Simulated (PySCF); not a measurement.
$^{29}$Si chemical shifts

Level of theory: coordinates at the GFN2-xTB level, shieldings: GIAO PBE0/pcSseg-1, in PySCF 2.14.0 with density-fitted response routines (relativity neglected, equivalent nuclei averaged, in vacuum, single conformer).

Shieldings were converted by a linear fit to measured shifts: $^{29}$Si: δ = 279.94 − 0.822σ (rms 8.9 ppm, 72 shifts, 25.8 ppm with the 6 outliers that the fit left out vs TMS, solution or neat liquid). Occasional misses reach two or three times the rms, and more in compound classes unlike the fitted ones.

Task: Give the $^{29}$Si shifts of `COC[SiH]1[SiH2][SiH2][SiH2]1`, `C=CC[Si@H]([SiH3])O[SiH3]`, `CC(=O)/C=C(\CCF)[SiH2]O`, `[SiH3][SiH2]O[SiH2]C1CC1`, `CO[Si@@H](F)[C@@H]1C[C@H]1CC=O`, `N#CC[Si@@H](N)[Si@@H](N)[SiH3]`.

Result: 
| compound | environment | δ (ppm) |
| --- | --- | --- |
| [CH3:1][O:2][CH2:3][SiH:4]1[SiH2:5][SiH2:6][SiH2:7]1 | Si4: silicon bonded to C, 2 Si, H, in a 4-membered ring | -41.3 |
| [CH3:1][O:2][CH2:3][SiH:4]1[SiH2:5][SiH2:6][SiH2:7]1 | Si5/7: silicon bonded to 2 Si, 2 H, in a 4-membered ring (×2) | -75.1 |
| [CH3:1][O:2][CH2:3][SiH:4]1[SiH2:5][SiH2:6][SiH2:7]1 | Si6: silicon bonded to 2 Si, 2 H, in a 4-membered ring | -88.3 |
| [CH2:1]=[CH:2][CH2:3][Si@H:4]([SiH3:5])[O:6][SiH3:7] | Si4: silicon bonded to C, O, Si, H | -16.8 |
| [CH2:1]=[CH:2][CH2:3][Si@H:4]([SiH3:5])[O:6][SiH3:7] | Si7: silicon bonded to O, 3 H | -43.1 |
| [CH2:1]=[CH:2][CH2:3][Si@H:4]([SiH3:5])[O:6][SiH3:7] | Si5: silicon bonded to Si, 3 H | -110.2 |
| CC(=O)/C=C(\CCF)[SiH2]O | silicon bonded to C, O, 2 H | -22.6 |
| [SiH3:1][SiH2:2][O:3][SiH2:4][CH:5]1[CH2:6][CH2:7]1 | Si4: silicon bonded to C, O, 2 H | -19.8 |
| [SiH3:1][SiH2:2][O:3][SiH2:4][CH:5]1[CH2:6][CH2:7]1 | Si2: silicon bonded to O, Si, 2 H | -30.9 |
| [SiH3:1][SiH2:2][O:3][SiH2:4][CH:5]1[CH2:6][CH2:7]1 | Si1: silicon bonded to Si, 3 H | -105.8 |
| CO[Si@@H](F)[C@@H]1C[C@H]1CC=O | silicon bonded to C, F, O, H | -19.8 |
| [N:1]#[C:2][CH2:3][Si@@H:4]([NH2:5])[Si@@H:6]([NH2:7])[SiH3:8] | Si4: silicon bonded to C, N, Si, H | -28.3 |
| [N:1]#[C:2][CH2:3][Si@@H:4]([NH2:5])[Si@@H:6]([NH2:7])[SiH3:8] | Si6: silicon bonded to N, 2 Si, H | -52.0 |
| [N:1]#[C:2][CH2:3][Si@@H:4]([NH2:5])[Si@@H:6]([NH2:7])[SiH3:8] | Si8: silicon bonded to Si, 3 H | -104.5 |

Task: Match the shifts -15.3, -45.5, -66.6 ppm to `COC[Si@@H]1COC=C[C@H]1F`, `CC(=O)O[Si@@H](F)C1CCC1`, `[SiH3]Pc1ccccc1`.

Result: -15.3: CC(=O)O[Si@@H](F)C1CCC1 (silicon bonded to C, F, O, H); -45.5: COC[Si@@H]1COC=C[C@H]1F (silicon bonded to 3 C, H, in a 6-membered ring); -66.6: [SiH3]Pc1ccccc1 (silicon bonded to P, 3 H).

Timing: 9 timed runs behind this (PBE0/pcSseg-1 NMR shielding; inputs of 17 to 21 atoms) took 26 s to 2 min of wall time each (median 49 s), on one thread of various Arm Neoverse and Intel Xeon processors (where recorded). Some hosts were shared with other jobs.
